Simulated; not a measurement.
Question: Md11+, 90 electrons, occupied as [Rn] 5f4. Method: scalar-relativistic Kohn-Sham, PBEsol, spin-polarised, spherical densities, finite nucleus; open shells are filled with parallel spins first (spin-orbit coupling, left out, can overturn this in heavy ions); Fermi nuclear charge, rms radius 5.89 fm (estimated from 0.836 A^(1/3) + 0.57 fm); computed with a radial shooting solver on a logarithmic mesh with Libxc functionals. Some entries of the table are withheld. Estimate them.

orbital,occ.,eigenvalue (eV),<r> (bohr)
1s down,1,-146379.9,0.01181
1s up,1,-146379.9,0.01181
2s up,1,-28580.29,0.04952
2s down,1,-28580.24,0.04952
2p up,3,-22913.20,0.04752
2p down,3,-22913.15,0.04752
3s up,1,-7589.133,0.1281
3s down,1,-7588.258,0.1281
3p up,3,-6048.664,0.1346
3p down,3,-6047.732,0.1346
3d up,5,-4899.259,0.1231
3d down,5,-4898.509,0.1231
4s up,1,-2192.587,0.2747
4s down,1,-2192.014,0.2747
4p up,3,-1690.822,0.3001
4p down,3,-1690.320,0.3001
4d up,5,-1252.856,0.3099
4d down,5,-1252.288,0.3099
4f up,7,-813.5518,0.2988
4f down,7,-812.6909,0.2987
5s up,1,-669.8043,0.5523
5s down,1,-667.1703,0.5514
5p up,3,-505.7529,0.6228
5p down,3,-502.5333,0.6219
5d up,5,-350.8714,0.7030
5d down,5,-347.3391,0.7026
6s up,1,-244.3429,1.088
6s down,1,-241.7908,1.093
5f up,4,-202.7753,(1)
5f down,0,-199.3254,(2)
6p up,3,-193.1448,1.256
6p down,3,-191.3477,1.263
6d up,0,-142.7689,1.493
6d down,0,-141.6669,1.503
7s up,0,-121.8806,1.959
7s down,0,-121.2148,1.967

Answer: 
(1) 5f up <r> (bohr): 0.8464
(2) 5f down <r> (bohr): 0.8497

Timing: the run behind this took 0.31 s (wall time) on one thread (processor not recorded).
